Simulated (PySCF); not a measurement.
Substituent chemical shifts

Parent skeleton `[CH:1]#[C:2][C:3]1=[CH:4][CH2:5][SiH2:6]1`; one hydrogen on atom 1 is replaced by X. Hydrogens on one atom are averaged.

[PySCF: GFN2-xTB structure; NMR shieldings at PBE0/pcSseg-1/GIAO; equivalent nuclei averaged; no solvent; relativity neglected; one computed conformer]

References, each an isolated molecule treated in the same way: TMS for 13C (σ = 186.93 ppm) and 29Si (σ = 349.16 ppm) and 1H (σ = 31.72 ppm).

Parent (X = H): C1 89.9, C2 85.4, C3 134.8, C4 168.8, C5 19.0, Si6 -34.3, H(C4) 7.38, H(C5) 1.94, H(Si6) 5.06 ppm. Effects are Δδ = δ(X) − δ(H), positive for deshielding.

Known members:
```csv
X,C1,C2,C3,C4,C5,Si6,H(C4),H(C5),H(Si6)
COOH,+0.3,+5.2,-1.8,+8.8,+1.4,+1.9,+0.32,+0.12,+0.08
C(S)CH3,+14.2,+25.4,+0.6,+4.9,+2.1,+2.0,+0.11,+0.13,+0.09
CF3,-2.8,+6.0,-3.6,+5.2,+1.4,+3.3,+0.22,+0.15,+0.08
nPr,+12.8,+1.0,+1.0,-4.4,-0.5,-1.5,-0.19,-0.03,-0.03
CH2F,+6.7,+10.8,-0.9,-5.7,+0.2,+0.4,-0.22,+0.03,+0.03
```

Four more derivatives gave (Δδ, ppm):
| compound | C1 | C2 | C3 | C4 | C5 | Si6 | H(C4) | H(C5) | H(Si6) |
| --- | --- | --- | --- | --- | --- | --- | --- | --- | --- |
| 1 | +9.9 | +16.2 | -2.4 | -3.1 | +1.0 | +4.6 | -0.06 | +0.14 | +0.10 |
| 2 | +4.5 | +14.1 | -1.8 | +1.0 | +1.1 | +1.6 | -0.01 | +0.09 | +0.08 |
| 3 | +12.0 | +11.4 | +0.2 | -3.3 | +0.1 | -0.2 | -0.12 | +0.02 | +0.01 |
| 4 | +17.7 | -4.5 | +0.5 | -6.3 | -0.5 | -1.6 | -0.24 | -0.04 | -0.09 |

**Question.** Their substituents are CHCl2, CHO, cPr, isopropenyl. Which is which?

**Answer.** 1: X = CHO (O=CC#CC1=CC[SiH2]1); 2: X = CHCl2 (ClC(Cl)C#CC1=CC[SiH2]1); 3: X = isopropenyl (C=C(C)C#CC1=CC[SiH2]1); 4: X = cPr (C(#CC1CC1)C1=CC[SiH2]1).

Run times: 10 timed runs behind this (PBE0/pcSseg-1 NMR shielding; inputs of 12 to 21 atoms) took 32 to 55 s of wall time each (median 43 s), on one thread of various Arm Neoverse processors. The hosts were shared with other jobs, which can slow a run.
